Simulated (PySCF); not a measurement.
B(OH)(OMe)(SiH3) (CH7BO2Si), SMILES COB([SiH3])O. Atoms are numbered in the order given.

```xyz
12

B      0.6440    -0.0339     0.0000
O      1.9689     0.2861     0.0000
H      2.1342     1.2352     0.0000
O      0.3681    -1.3599     0.0000
C     -0.9153    -1.9339     0.0000
H     -1.0368    -2.5682    -0.8930
H     -1.0368    -2.5682     0.8930
H     -1.7220    -1.1793     0.0000
Si    -0.8020     1.4259     0.0000
H     -1.6892     1.3515     1.2025
H     -1.6892     1.3515    -1.2025
H     -0.1556     2.7777     0.0000
```

The structure is a stationary point at B3LYP-D3(BJ)/def2-SVP. The structure was generated by enumeration, and PubChem lists no compound with its InChIKey, so it may never have been made. Other conformers were not sampled.

The numbers are results of PBE/def2-TZVP (PySCF), not measurements.

ESP charges are fitted to the potential on shells at 1.4 to 2.0 van der Waals radii. Atomic charges (e):

```
atom  meta-Löwdin  ESP fit  Mulliken  Löwdin    IAO
----  -----------  -------  --------  ------  -----
B1           0.23     0.47      0.23   -1.01   0.25
O2          -0.47    -0.63     -0.34    0.22  -0.51
H3           0.36     0.42      0.32    0.21   0.38
O4          -0.32    -0.20     -0.18    0.38  -0.34
C5          -0.13    -0.32     -0.19   -0.32  -0.21
H6           0.12     0.15      0.13    0.12   0.15
H7           0.12     0.15      0.13    0.12   0.15
H8           0.10     0.12      0.10    0.12   0.13
Si9          0.18    -0.08     -0.13    0.23   0.27
H10         -0.06    -0.02     -0.02   -0.02  -0.09
H11         -0.06    -0.02     -0.02   -0.02  -0.09
H12         -0.07    -0.04     -0.03   -0.02  -0.10
```

Computed Mayer and Wiberg (Löwdin basis) orders of the bonds:
```csv
bond,Mayer,Wiberg
B1–O2,1.36,2.03
O2–H3,0.88,0.94
B1–O4,1.30,1.89
O4–C5,0.95,1.43
C5–H6,0.96,0.93
C5–H7,0.96,0.93
C5–H8,0.95,0.90
B1–Si9,0.94,1.11
Si9–H10,0.94,0.94
Si9–H11,0.94,0.94
Si9–H12,0.95,0.93
```
